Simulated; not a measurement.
Geometry (Å), basis def2-TZVP:
```xyz
3

La    -0.00768     0.00032    -0.00265
Br    -0.22542     2.14829    -1.74702
Br     0.20846    -2.13914     1.75247
```

Output of a run of the program:

```
Functional definition: B3LYP
integrals: 0.09 GiB planned
1077 factors; integrals over basis functions are off by at most 2.2e-4 eV
mean field: 1.30 GiB planned
mean field evaluation 1: about -140956.1834 eV, gradient 1.4e1 eV
mean field evaluation 2: about -140955.2277 eV, gradient 2.0e1 eV
mean field evaluation 4: about -140957.5511 eV, gradient 8.9e-1 eV
mean field evaluation 8: about -140957.5789 eV, gradient 6.8e-3 eV
mean field evaluation 16: about -140957.5789 eV, gradient 4.0e-5 eV
mean field evaluation 32: about -140957.4208 eV, gradient 5.6e-7 eV
mean field evaluation 64: about -140957.5730 eV, gradient 7.6e-1 eV
mean field -140957.57893036 eV, -5180.0954812122 hartree, gradient 4.2e-6 eV, S^2 0.750519; 10 other end points of the search recorded, 0 dependent functions left out
the calculation of the forces begins
reference -140957.57916613 eV, -5180.0954898766 hartree; 41, 40 occupied and 95, 96 virtual orbitals, 1077 factors
relax step   1: F+E_penalty+E_count = -140957.79881636 eV  Δ(F+E_penalty+E_count) = +0.000e0 eV  max|allowed force component| = 2.103e-1 eV/Å  Δτ_max = 0.0000 Å  (306 SCF iters, accepted)
these checks for a lower state are left out or cut short: starts, cluster_reference, orbital_swaps, neighbouring_geometries, increment
integrals: 0.09 GiB planned
1077 factors; integrals over basis functions are off by at most 2.1e-4 eV
mean field: 1.29 GiB planned
mean field evaluation 96: about -140957.5859 eV, gradient 1.9e-5 eV
mean field -140957.58590810 eV, -5180.0957376393 hartree, gradient 3.0e-6 eV, S^2 0.750526; 0 other end points of the search recorded, 0 dependent functions left out
the calculation of the forces begins
reference -140957.58614395 eV, -5180.0957463067 hartree; 41, 40 occupied and 95, 96 virtual orbitals, 1077 factors
relax step   2: F+E_penalty+E_count = -140957.80482506 eV  Δ(F+E_penalty+E_count) = -6.009e-3 eV  max|allowed force component| = 8.457e-2 eV/Å  Δτ_max = 0.0392 Å  (52 SCF iters, accepted)
these checks for a lower state are left out or cut short: starts, cluster_reference, orbital_swaps, neighbouring_geometries, increment
integrals: 0.09 GiB planned
1077 factors; integrals over basis functions are off by at most 2.1e-4 eV
mean field: 1.29 GiB planned
mean field -140957.58692706 eV, -5180.0957750854 hartree, gradient 8.4e-6 eV, S^2 0.750524; 0 other end points of the search recorded, 0 dependent functions left out
the calculation of the forces begins
reference -140957.58716289 eV, -5180.0957837519 hartree; 41, 40 occupied and 95, 96 virtual orbitals, 1077 factors
relax step   3: F+E_penalty+E_count = -140957.80611778 eV  Δ(F+E_penalty+E_count) = -1.293e-3 eV  max|allowed force component| = 5.774e-3 eV/Å  Δτ_max = 0.0112 Å  (59 SCF iters, accepted)
these checks for a lower state are left out or cut short: starts, cluster_reference, orbital_swaps, neighbouring_geometries, increment
integrals: 0.09 GiB planned
1077 factors; integrals over basis functions are off by at most 2.2e-4 eV
mean field: 1.29 GiB planned
mean field -140957.58693674 eV, -5180.0957754412 hartree, gradient 4.5e-6 eV, S^2 0.750524; 0 other end points of the search recorded, 0 dependent functions left out
the calculation of the forces begins
reference -140957.58717257 eV, -5180.0957841078 hartree; 41, 40 occupied and 95, 96 virtual orbitals, 1077 factors
relax step   4: F+E_penalty+E_count = -140957.80614407 eV  Δ(F+E_penalty+E_count) = -2.630e-5 eV  max|allowed force component| = 5.103e-3 eV/Å  Δτ_max = 0.0027 Å  (53 SCF iters, accepted)
these checks for a lower state are left out or cut short: starts, cluster_reference, orbital_swaps, neighbouring_geometries, increment
integrals: 0.09 GiB planned
1077 factors; integrals over basis functions are off by at most 2.2e-4 eV
mean field: 1.29 GiB planned
mean field evaluation 128: about -140957.6036 eV, gradient 1.6e-2 eV
mean field -140957.60360548 eV, -5180.0963880062 hartree, gradient 7.5e-6 eV, S^2 0.750542; 0 other end points of the search recorded, 0 dependent functions left out
the calculation of the forces begins
reference -140957.60384130 eV, -5180.0963966723 hartree; 41, 40 occupied and 95, 96 virtual orbitals, 1077 factors
relax step   5: F+E_penalty+E_count = -140957.82358310 eV  Δ(F+E_penalty+E_count) = -1.744e-2 eV  max|allowed force component| = 1.771e-1 eV/Å  Δτ_max = 0.1949 Å  (59 SCF iters, accepted)
these checks for a lower state are left out or cut short: starts, cluster_reference, orbital_swaps, neighbouring_geometries, increment
integrals: 0.09 GiB planned
1077 factors; integrals over basis functions are off by at most 2.2e-4 eV
mean field: 1.29 GiB planned
mean field -140957.66035272 eV, -5180.0984734287 hartree, gradient 3.6e-6 eV, S^2 0.750619; 0 other end points of the search recorded, 0 dependent functions left out
the calculation of the forces begins
reference -140957.66058842 eV, -5180.0984820906 hartree; 41, 40 occupied and 95, 96 virtual orbitals, 1077 factors
relax step   6: F+E_penalty+E_count = -140957.88070527 eV  Δ(F+E_penalty+E_count) = -5.712e-2 eV  max|allowed force component| = 1.424e-1 eV/Å  Δτ_max = 0.2000 Å  (64 SCF iters, accepted)
these checks for a lower state are left out or cut short: starts, cluster_reference, orbital_swaps, neighbouring_geometries, increment
integrals: 0.09 GiB planned
1077 factors; integrals over basis functions are off by at most 2.2e-4 eV
mean field: 1.28 GiB planned
mean field evaluation 160: about -140957.7259 eV, gradient 1.7e-5 eV
mean field -140957.72594603 eV, -5180.1008839384 hartree, gradient 9.0e-6 eV, S^2 0.750697; 0 other end points of the search recorded, 0 dependent functions left out
the calculation of the forces begins
reference -140957.72618126 eV, -5180.1008925829 hartree; 41, 40 occupied and 95, 96 virtual orbitals, 1077 factors
relax step   7: F+E_penalty+E_count = -140957.94784880 eV  Δ(F+E_penalty+E_count) = -6.714e-2 eV  max|allowed force component| = 1.694e-1 eV/Å  Δτ_max = 0.1871 Å  (62 SCF iters, accepted)
these checks for a lower state are left out or cut short: starts, cluster_reference, orbital_swaps, neighbouring_geometries, increment
integrals: 0.09 GiB planned
1077 factors; integrals over basis functions are off by at most 2.0e-4 eV
mean field: 1.28 GiB planned
mean field -140957.77977315 eV, -5180.1028620486 hartree, gradient 1.2e-5 eV, S^2 0.750763; 0 other end points of the search recorded, 0 dependent functions left out
the calculation of the forces begins
reference -140957.78000750 eV, -5180.1028706607 hartree; 41, 40 occupied and 95, 96 virtual orbitals, 1077 factors
relax step   8: F+E_penalty+E_count = -140958.00430902 eV  Δ(F+E_penalty+E_count) = -5.646e-2 eV  max|allowed force component| = 2.660e-1 eV/Å  Δτ_max = 0.1952 Å  (47 SCF iters, accepted)
these checks for a lower state are left out or cut short: starts, cluster_reference, orbital_swaps, neighbouring_geometries, increment
integrals: 0.10 GiB planned
1077 factors; integrals over basis functions are off by at most 2.0e-4 eV
mean field: 1.28 GiB planned
mean field -140957.78551341 eV, -5180.1030729990 hartree, gradient 1.8e-5 eV, S^2 0.750812; 0 other end points of the search recorded, 0 dependent functions left out
the calculation of the forces begins
reference -140957.78574623 eV, -5180.1030815551 hartree; 41, 40 occupied and 95, 96 virtual orbitals, 1077 factors
relax step   9: F+E_penalty+E_count = -140958.01391210 eV  Δ(F+E_penalty+E_count) = -9.603e-3 eV  max|allowed force component| = 4.767e-1 eV/Å  Δτ_max = 0.1746 Å  (47 SCF iters, accepted)
these checks for a lower state are left out or cut short: starts, cluster_reference, orbital_swaps, neighbouring_geometries, increment
integrals: 0.10 GiB planned
1077 factors; integrals over basis functions are off by at most 2.0e-4 eV
mean field: 1.29 GiB planned
mean field evaluation 192: about -140957.8077 eV, gradient 1.9e-5 eV
mean field -140957.80774925 eV, -5180.1038901514 hartree, gradient 1.9e-5 eV, S^2 0.750791; 0 other end points of the search recorded, 0 dependent functions left out
the calculation of the forces begins
reference -140957.80798213 eV, -5180.1038987093 hartree; 41, 40 occupied and 95, 96 virtual orbitals, 1077 factors
relax step  10: F+E_penalty+E_count = -140958.03695902 eV  Δ(F+E_penalty+E_count) = -2.305e-2 eV  max|allowed force component| = 1.836e-1 eV/Å  Δτ_max = 0.0311 Å  (46 SCF iters, accepted)
these checks for a lower state are left out or cut short: starts, cluster_reference, orbital_swaps, neighbouring_geometries, increment
integrals: 0.10 GiB planned
1077 factors; integrals over basis functions are off by at most 2.0e-4 eV
mean field: 1.29 GiB planned
mean field -140957.81105770 eV, -5180.1040117344 hartree, gradient 2.4e-5 eV, S^2 0.750788; 0 other end points of the search recorded, 0 dependent functions left out
the calculation of the forces begins
reference -140957.81129012 eV, -5180.1040202758 hartree; 41, 40 occupied and 95, 96 virtual orbitals, 1077 factors
relax step  11: F+E_penalty+E_count = -140958.04236181 eV  Δ(F+E_penalty+E_count) = -5.403e-3 eV  max|allowed force component| = 2.246e-2 eV/Å  Δτ_max = 0.0475 Å  (45 SCF iters, accepted)
these checks for a lower state are left out or cut short: starts, cluster_reference, orbital_swaps, neighbouring_geometries, increment
integrals: 0.10 GiB planned
1077 factors; integrals over basis functions are off by at most 2.0e-4 eV
mean field: 1.29 GiB planned
mean field -140957.81082516 eV, -5180.1040031887 hartree, gradient 1.2e-5 eV, S^2 0.750791; 0 other end points of the search recorded, 0 dependent functions left out
the calculation of the forces begins
reference -140957.81105744 eV, -5180.1040117249 hartree; 41, 40 occupied and 95, 96 virtual orbitals, 1077 factors
relax step  12: F+E_penalty+E_count = -140958.04255365 eV  Δ(F+E_penalty+E_count) = -1.918e-4 eV  max|allowed force component| = 2.454e-3 eV/Å  Δτ_max = 0.0120 Å  (47 SCF iters, accepted)
these checks for a lower state are left out or cut short: starts, cluster_reference, orbital_swaps, neighbouring_geometries, increment
integrals: 0.10 GiB planned
1077 factors; integrals over basis functions are off by at most 2.0e-4 eV
mean field: 1.29 GiB planned
mean field -140957.81075919 eV, -5180.1040007645 hartree, gradient 7.2e-6 eV, S^2 0.750791; 0 other end points of the search recorded, 0 dependent functions left out
the calculation of the forces begins
reference -140957.81099145 eV, -5180.1040093000 hartree; 41, 40 occupied and 95, 96 virtual orbitals, 1077 factors
relax step  13: F+E_penalty+E_count = -140958.04255669 eV  Δ(F+E_penalty+E_count) = -3.038e-6 eV  max|allowed force component| = 3.424e-5 eV/Å  Δτ_max = 0.0018 Å  (38 SCF iters, accepted)
integrals: 0.10 GiB planned
1077 factors; integrals over basis functions are off by at most 2.0e-4 eV
mean field: 1.29 GiB planned
mean field evaluation 224: about -140957.7669 eV, gradient 1.6e0 eV
mean field evaluation 256: about -140957.8090 eV, gradient 1.4e-1 eV
mean field -140957.81075919 eV, -5180.1040007645 hartree, gradient 7.2e-6 eV, S^2 0.750791; 9 other end points of the search recorded, 0 dependent functions left out
the calculation of the forces begins
reference -140957.81099145 eV, -5180.1040093000 hartree; 41, 40 occupied and 95, 96 virtual orbitals, 1077 factors
Total energy: -140958.04278895 eV, -5180.1125277008 hartree
Atom 0 at     0.104422    -0.596440    -0.747631 Å, force    -0.000005     0.000027     0.000034 eV/Å
Atom 1 at    -0.248118     2.117066    -1.105494 Å, force     0.000001     0.000004    -0.000031 eV/Å
Atom 2 at     0.119054    -1.511154     1.855934 Å, force     0.000004    -0.000031    -0.000003 eV/Å
Dipole moment:     0.124448    -0.662477    -0.827069 e Å
```

Question: Write an input that produces this run.

Answer: Several could match; the one computed here: 
Input:
```yaml
crystal:
  periodic: [false, false, false]
  atoms:
    - {symbol: La, position_ang: [-0.00767969, 0.00032407, -0.00264569]}
    - {symbol: Br, position_ang: [-0.22542232, 2.14828610, -1.74701816]}
    - {symbol: Br, position_ang: [0.20846046, -2.13913732, 1.75247303]}
basis:
  gaussian:
    orbitals: def2-TZVP
hamiltonian:
  xc: b3lyp
  dispersion: d3bj
magnetization: {spin_polarized: true, initial_magnetization: 1}
relax: {f_tol: 0.002, max_steps: 150}
```
